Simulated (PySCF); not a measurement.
Isomers of C4H9N3Si, mass 127.057 u with the commonest isotopes. Method: PBE0/def2-SVPD in PySCF (dipole) on a GFN2-xTB geometry, gas phase. One conformer each, none proved a minimum here; rigid rotors.

Task: Order these by out-of-plane moment Σ m c² = (Ia + Ib − Ic)/2, largest first.
A. `[CH3:1][SiH:2]([CH3:3])[n:4]1[cH:5][cH:6][n:7][n:8]1` with C1–Si2–N4–C5 -123°
B. `CC1=NN(C)N=C1[SiH3]`
C. `[CH2:1]=[C:2]([CH3:3])[Si:4]([NH2:5])([NH2:6])[C:7]#[N:8]` with C1–C2–Si4–N5 -124°, C2–Si4–N5–H -72° and 68°, C2–Si4–N6–H 174° and -47°
D. `[H]/[N:8]=[CH:7]\[CH2:6][NH:5][CH2:4][SiH2:3][C:2]#[N:1]` with C2–Si3–C4–N5 -179°, Si3–C4–N5–C6 -176°, C4–N5–C6–C7 175°, N5–C6–C7–N8 -13°

Result: C (67.37 u·Å²), A (65.69 u·Å²), D (7.88 u·Å²), B (6.02 u·Å²).

Task: Order these by rotational constant B, largest first.
A. `n1c(C)c([SiH3])nn1C`
B. `[H]/[N:8]=[CH:7]\[CH2:6][NH:5][CH2:4][SiH2:3][C:2]#[N:1]` with C2–Si3–C4–N5 -179°, Si3–C4–N5–C6 -176°, C4–N5–C6–C7 175°, N5–C6–C7–N8 -13°
C. `[CH2:1]=[C:2]([CH3:3])[Si:4]([NH2:5])([NH2:6])[C:7]#[N:8]` with C1–C2–Si4–N5 -124°, C2–Si4–N5–H -72° and 68°, C2–Si4–N6–H 174° and -47°
D. `[CH3:1][SiH:2]([CH3:3])[n:4]1[cH:5][cH:6][n:7][n:8]1` with C1–Si2–N4–C5 -123°

Result: C (1404 MHz), A (1307 MHz), D (1141 MHz), B (557.8 MHz).

Task: Order these by rotational constant C, largest first.
A. `[H]/[N:8]=[CH:7]\[CH2:6][NH:5][CH2:4][SiH2:3][C:2]#[N:1]` with C2–Si3–C4–N5 -179°, Si3–C4–N5–C6 -176°, C4–N5–C6–C7 175°, N5–C6–C7–N8 -13°
B. `[CH2:1]=[C:2]([CH3:3])[Si:4]([NH2:5])([NH2:6])[C:7]#[N:8]` with C1–C2–Si4–N5 -124°, C2–Si4–N5–H -72° and 68°, C2–Si4–N6–H 174° and -47°
C. `Cc1nn(C)nc1[SiH3]`
D. `[CH3:1][SiH:2]([CH3:3])[n:4]1[cH:5][cH:6][n:7][n:8]1` with C1–Si2–N4–C5 -123°

Result: D (1097 MHz), B (1068 MHz), C (914.9 MHz), A (523.0 MHz).

```csv
SMILES,point group,Ia (u·Å²),Ib (u·Å²),Ic (u·Å²),κ,μa (D),μb (D),μc (D)
Cc1nn(C)nc1[SiH3],near Cs,177.80,386.65,552.40,-0.59,0.69,0.20,0.00
C[SiH](C)n1ccnn1,near Cs,148.87,443.07,460.56,-0.96,2.65,0.75,3.09
[H]/N=C\CNC[SiH2]C#N,C1,76.02,905.99,966.25,-0.99,1.76,0.70,0.87
C=C(C)[Si](N)(N)C#N,C1,247.83,360.03,473.11,-0.31,3.56,2.33,0.04
```

Cost: 4 timed runs behind this (TDDFT PBE0/def2-SVPD; inputs of 17 atoms) needed 50 s to 2.4 min of wall time each, on one thread of Arm Neoverse V2 (where recorded). Some hosts were shared with other jobs.
